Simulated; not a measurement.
Q: All-electron atom: Es2+ in [Rn] 5f11 (the NIST ground configuration). Method: scalar-relativistic Kohn-Sham, PBEsol, spin-polarised, spherical densities, finite nucleus; open shells are filled with parallel spins first (spin-orbit coupling, left out, can overturn this in heavy ions); Fermi nuclear charge, rms radius 5.85 fm (estimated from 0.836 A^(1/3) + 0.57 fm); computed with a radial shooting solver on a logarithmic mesh with Libxc functionals. Some entries of the table are withheld. Estimate them.

orbital  occ.  eigenvalue (eV)  <r^2> (bohr^2)
1s down     1        -138958.3       0.0002115
1s up       1        -138958.3       0.0002115
2s up       1        -26754.32        0.003127
2s down     1        -26754.30        0.003127
2p up       3        -21614.39        0.002917
2p down     3        -21614.37        0.002917
3s up       1        -6920.586         0.02006
3s down     1        -6920.187         0.02006
3p up       3        -5517.466         0.02219
3p down     3        -5517.043         0.02219
3d up       5        -4432.920         0.01861
3d down     5        -4432.582         0.01861
4s up       1        -1845.615         0.09112
4s down     1        -1845.347         0.09113
4p up       3        -1388.552          0.1086
4p down     3        -1388.319          0.1086
4d up       5        -975.6226          0.1175
4d down     5        -975.3634          0.1175
4f up       7        -555.2684          0.1117
4f down     7        -554.8748          0.1117
5s up       1        -433.3077          0.3736
5s down     1        -432.0964          0.3729
5p up       3        -287.1848          0.4819
5p down     3        -285.6595          0.4809
5d up       5        -146.6987          0.6532
5d down     5        -144.9385          0.6522
6s up       1         -73.3050           1.817
6s down     1         -71.7608           1.833
6p up       3              (1)           2.930
6p down     3              (2)           2.982
5f up       7         -19.8130             (3)
5f down     4         -18.1466             (4)
7s up       0         -15.5001             (5)
7s down     0         -15.2478             (6)
6d up       0         -13.2145           7.979
6d down     0         -12.7887           8.325

A: 
(1) 6p up eigenvalue (eV): -39.6257
(2) 6p down eigenvalue (eV): -38.5364
(3) 5f up <r^2> (bohr^2): 1.588
(4) 5f down <r^2> (bohr^2): 1.655
(5) 7s up <r^2> (bohr^2): 11.70
(6) 7s down <r^2> (bohr^2): 11.94

The run behind this took 0.34 s (wall time) on one thread (processor not recorded).
